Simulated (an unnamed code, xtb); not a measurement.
PBE against PBE0 for Si(Me)2Cl2 (SMILES C[Si](C)(Cl)Cl), multiplicity 1. Each level is taken at its own relaxed geometries (xtb for GFN2-xTB; the unnamed code for the rest; where no basis is named, def2-TZVP; DFT functionals carry a dispersion term only where D3 is named).

The structure compared is the lowest at PBE0 among those that both levels reach and that pass the checks made (modes over 15 cm⁻¹, clear bonding, no singlet with degenerate open orbitals and, where defined, T1 under 0.022 for singlets or 0.03 for open shells and <S²> within 0.1 of the pure value). Its geometry at PBE0:

```xyz
11

C      1.4489    -0.5655    -0.3902
Si     0.0430     0.6079    -0.1147
C     -1.5018    -0.1830     0.5315
Cl     0.6472     2.0568     1.2182
Cl    -0.3928     1.5422    -1.8975
H      1.1668    -1.3311    -1.1171
H      2.3231    -0.0335    -0.7699
H      1.7223    -1.0562     0.5471
H     -1.8633    -0.9383    -0.1707
H     -1.3078    -0.6635     1.4935
H     -2.2856     0.5639     0.6698
```
Charge 0, spin multiplicity 1.

```tsv
quantity	GFN2-xTB	PBE	PBE0	PBE − PBE0
mean Cl–Si bond (Å)	2.033	2.076	2.059	+0.017
mean C–H bond (Å)	1.086	1.099	1.092	+0.007
mean C–Si bond (Å)	1.901	1.864	1.852	+0.012
highest mode (cm⁻¹)	3050	3070	3150	-80
harmonic zero-point energy (kcal/mol)	48.10	47.28	48.65	-1.37
```

The ab initio and DFT runs are restricted. Only some starts were tried; other isomers or loose complexes may lie lower. Modes are matched by rank, not by symmetry. 

PBE0 is itself an approximate functional, so these are differences between two approximations. Differences are taken before rounding.
Bonds are judged by distance (1.2 times the sum of covalent radii, 1.32 for bridging hydrogen, 1.5 where pieces are held stiffly; atoms across a flat four-ring of two O, N, S or halogen bridges, and doubly bridged s-block atoms, are not joined).
